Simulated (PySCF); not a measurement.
Isomers of C6H8F4, from PBE0-D3(BJ)/def2-SVP geometry optimisation, gas phase (PySCF). One conformer each, no zero-point energy, no frequencies.

Task: Which isomer lies lower at this level?
A. `[CH3:1][C:2]([CH3:3])([F:4])[CH2:5][C:6]([F:7])=[C:8]([F:9])[F:10]` with C1–C2–C5–C6 58°, C2–C5–C6–F7 -81°: A = 2172, B = 849.0, C = 719.0 MHz, dipole 2.65 D
B. `[F:1][CH:2]([F:3])[CH:4]1[C@@H:5]([F:6])[CH2:7][CH2:8][C@@H:9]1[F:10]` with F1–C2–C4–C5 174°, C2–C4–C5–F6 -39°, C4–C5–C7–C8 29°, C5–C7–C8–C9 -7°, C7–C8–C9–F10 98°: A = 1491, B = 1263, C = 962.4 MHz, dipole 0.93 D

Result: B. That is `FC(F)C1[C@@H](F)CC[C@@H]1F`, 24.3 kcal/mol below the other.

```tsv
SMILES	mapped SMILES	E (Eh)	relative (kcal/mol)	relative (kJ/mol)	dipole (D)
FC(F)C1[C@@H](F)CC[C@@H]1F	[F:1][CH:2]([F:3])[CH:4]1[C@@H:5]([F:6])[CH2:7][CH2:8][C@@H:9]1[F:10]	-631.71705	0.0	0.0	0.93
CC(C)(F)CC(F)=C(F)F	[CH3:1][C:2]([CH3:3])([F:4])[CH2:5][C:6]([F:7])=[C:8]([F:9])[F:10]	-631.67839	24.3	101.5	2.65
```

As drawn, the higher has a C=C bond outside aromatic rings, which the lower lacks.

Cost: of two timed runs behind this (PBE0-D3(BJ)/def2-SVP geometry optimisation; inputs of 18 atoms), the shorter needed 4.4 min of wall time and the longer 4.8 min, on one thread of Arm Neoverse V1. The hosts were shared with other jobs.
